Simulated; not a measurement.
The numbers below are computed, except where a source is named.
Species: At3+. Configuration: [Hg] 6p2.

Code: a radial shooting solver on a logarithmic mesh with Libxc functionals. Model: Dirac Kohn-Sham, BLYP, spin-unpolarised, spherical densities, finite nucleus; open shells fill j = l - 1/2 first; Fermi nuclear charge, rms radius 5.5391 fm.

Energy parts (eV):
part                       energy
total                  -623651.64
kinetic                 735296.11
electron-nucleus      -1583522.05
Hartree                 235890.12
exchange-correlation    -11315.82

Orbitals (lengths in bohr, moments of r in powers of bohr; r(max) is where P^2 peaks; r(90%) holds 90 % of the orbital's charge):
orbital	occ.	eigenvalue (eV)	<1/r>	<r^4>	r(90%)	r(max)
1s1/2	2	-95709.00	107.1	2.957e-07	0.0281	0.009301
2s1/2	2	-17360.11	26.67	0.00004169	0.100	0.05456
2p1/2	2	-16705.62	26.64	0.00002433	0.0872	0.03964
2p3/2	4	-14105.21	20.80	0.00004100	0.0995	0.04771
3s1/2	2	-4256.796	9.766	0.001496	0.244	0.1536
3p1/2	2	-3958.125	9.681	0.001286	0.235	0.1428
3p3/2	4	-3371.953	8.150	0.001886	0.259	0.1590
3d3/2	4	-2882.083	8.051	0.001222	0.233	0.1231
3d5/2	6	-2758.795	7.719	0.001368	0.239	0.1274
4s1/2	2	-1024.290	4.163	0.03198	0.521	0.3440
4p1/2	2	-892.8502	4.055	0.03331	0.527	0.3408
4p3/2	4	-746.4285	3.525	0.04776	0.577	0.3733
4d3/2	4	-532.4887	3.335	0.05338	0.595	0.3631
4d5/2	6	-505.1825	3.218	0.05927	0.611	0.3728
4f5/2	6	-226.3614	2.906	0.07883	0.653	0.3253
4f7/2	8	-219.8646	2.862	0.08327	0.662	0.3297
5s1/2	2	-214.5766	1.771	0.6920	1.12	0.7369
5p1/2	2	-167.5128	1.654	0.8941	1.20	0.7671
5p3/2	4	-137.5961	1.460	1.326	1.32	0.8416
5d3/2	4	-70.4765	1.202	3.016	1.62	0.9493
5d5/2	6	-66.5206	1.159	3.438	1.68	0.9771
6s1/2	2	-46.3166	0.6993	21.54	2.65	1.683
6p1/2	2	-34.6911	0.6058	37.53	3.06	1.888
6p3/2	0	-30.5798	0.5414	55.26	3.37	2.094

The highest occupied level is 6p1/2 at -34.691 eV. The density falls to 0.001 e/bohr^3 at r = 3.67 bohr. For comparison, the ionisation energy in NIST's Atomic Spectra Database is 39.650 eV (semi-empirical). In exact Kohn-Sham theory the highest level is minus the ionisation energy, but local and semilocal functionals leave it too shallow, through self-interaction and a potential that decays too fast; potentials with the right tail come closer. The electron density at the nucleus is 3.505e+06 e/bohr^3. Summed over all electrons, <r^2> = 45.62 bohr^2, which gives a Langevin (diamagnetic) susceptibility term of -36.1 x 10^-6 cm^3/mol.

Beside tabulated values, note that spin-unpolarised runs miss the spin-polarisation part of the exchange energy of open shells.

Timing: the run behind this took 0.19 s of wall time on one thread (processor not recorded).
